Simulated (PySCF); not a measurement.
propyl chloride (C₃H₇Cl), singlet, geometry from GFN2-xTB.

Input for PySCF:
```python
from pyscf import gto, scf, dft

mol = gto.Mole()
mol.atom = '''
    C     0.89556841   -0.62693231    0.00894819
    C     2.36249557   -0.21115776    0.02829502
    C    -0.00837571    0.59425323    0.00182904
    H     0.67244806   -1.23599530    0.88678452
    H     0.69409767   -1.23025825   -0.87803793
    H     3.00106085   -1.09029661    0.03327060
    Cl   -1.72614612    0.10884623   -0.02082132
    H     2.60373276    0.38459165   -0.84900501
    H     2.58209192    0.37885692    0.91510288
    H     0.13553048    1.19997169    0.89678449
    H     0.15739271    1.20576508   -0.88537060
'''
mol.basis = '6-31g**'
mol.verbose = 3
mol.build()

mf = dft.RKS(mol)
mf.xc = 'pbe'
mf.kernel()
```

Q: What number of basis functions does PBE/6-31G** (PySCF) give?

A: 95

Q: What is the computed HOMO energy (PBE/6-31G**)?

A: -6.72 eV

Q: Predict the Mulliken (on the basis functions themselves) charges in atom order from PBE/6-31G**.

A: C1 -0.21, C2 -0.37, C3 -0.33, H4 0.14, H5 0.14, H6 0.13, Cl7 -0.07, H8 0.13, H9 0.13, H10 0.17, H11 0.17

Q: Estimate the dipole moment that PBE/6-31G** returns for this input.

A: 2.21 D

Q: Give the total energy at the level PBE/6-31G**.

A: -578.3590 Eh

Q: What HOMO-LUMO gap does PBE/6-31G** give?

A: 6.87 eV
